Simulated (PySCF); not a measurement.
Species: C₄HF₅.
SMILES with atom numbers: `[F:1]/[CH:2]=[C:3](\[F:4])[C:5]([F:6])=[C:7]([F:8])[F:9]` (hydrogens: H10 on C2)

Computed by this run: PBE0-D3(BJ)/def2-SVP geometry optimisation, gas phase (PySCF 2.14.0); density fitting, grid level 1; the optimiser is geomeTRIC in internal coordinates, started from a GFN2-xTB structure with every atom displaced at random (about 0.01 Å).

Step 0: E = -17714.9463 eV
```
atom  x, y, z in Å  |  force x, y, z in eV/Å
F1      2.9687    0.1556    0.6372   -1.483   0.192  -0.605
C2      1.8052    0.4116   -0.0148    0.828  -0.593   0.945
C3      0.6288   -0.1352    0.3460    1.436  -0.204   0.684
F4      0.5927   -0.9530    1.4035   -0.296   0.210  -0.434
C5     -0.6017    0.1196   -0.3523    0.046   0.604  -0.610
F6     -0.5080    0.9662   -1.3957   -0.015  -0.386   0.444
C7     -1.7964   -0.3776   -0.0445   -1.639  -0.282  -0.038
F8     -2.0370   -1.1956    0.9441    0.220   0.074  -0.074
F9     -2.9092   -0.0976   -0.7032    0.847  -0.033   0.235
H10     1.9070    1.0851   -0.8422    0.056   0.418  -0.546
```

Step 1: E = -17714.9556 eV
```
atom  x, y, z in Å  |  force x, y, z in eV/Å
F1      2.8793    0.3395    0.7379    0.386  -0.353  -0.063
C2      1.8205    0.3801   -0.0458   -0.199   0.518   0.243
C3      0.6783   -0.2246    0.3036   -0.413   0.080  -0.167
F4      0.5991   -1.0311    1.3506    0.086   0.009   0.151
C5     -0.5838    0.0574   -0.3687    0.179  -0.097   0.096
F6     -0.4921    0.9181   -1.3827   -0.011   0.034  -0.133
C7     -1.8091   -0.3638   -0.0194    0.357  -0.036  -0.114
F8     -2.0632   -1.1931    0.9514   -0.074  -0.022   0.006
F9     -2.8730    0.0290   -0.6574   -0.282  -0.016  -0.001
H10     1.8941    1.0673   -0.8913   -0.029  -0.117  -0.019
```

**Question.** Estimate the geometry and energy of step 2. (The exact step hangs on the optimiser's Hessian estimate; all steps are aligned on step 1, rigid shifts and turns removed.)

**Answer.** E = -17715.0015 eV, largest force 0.523 eV/Å
```
atom  x, y, z in Å  |  force x, y, z in eV/Å
F1      2.9405    0.2509    0.6834   -0.271  -0.256   0.002
C2      1.8207    0.3984   -0.0056   -0.020   0.405  -0.331
C3      0.6562   -0.1786    0.3240    0.395   0.048   0.192
F4      0.5950   -0.9869    1.3733   -0.206  -0.111   0.090
C5     -0.5947    0.0861   -0.3703   -0.053   0.034   0.045
F6     -0.5204    0.9311   -1.4016    0.131  -0.024   0.033
C7     -1.8110   -0.3693   -0.0332    0.080  -0.051  -0.035
F8     -2.0446   -1.2018    0.9407   -0.039  -0.006   0.031
F9     -2.8942   -0.0210   -0.6718   -0.002  -0.045  -0.001
H10     1.9025    1.0701   -0.8608   -0.014   0.006  -0.026
```

The energy changes by -0.0459 eV. The first-order estimate −F·Δx gives -0.0942 eV and the mean of the old and new forces, exact on a quadratic surface, -0.0437 eV. The step makes an angle of 60° with the force vector and moves no atom by more than 0.121 Å.

What follows is the cost of the whole optimisation. Hardware: Arm Neoverse V2, one thread, no GPU, shared host with 32 logical CPUs at a one-minute load of 26. Cost: 61 s, 0.54 GiB resident at most.
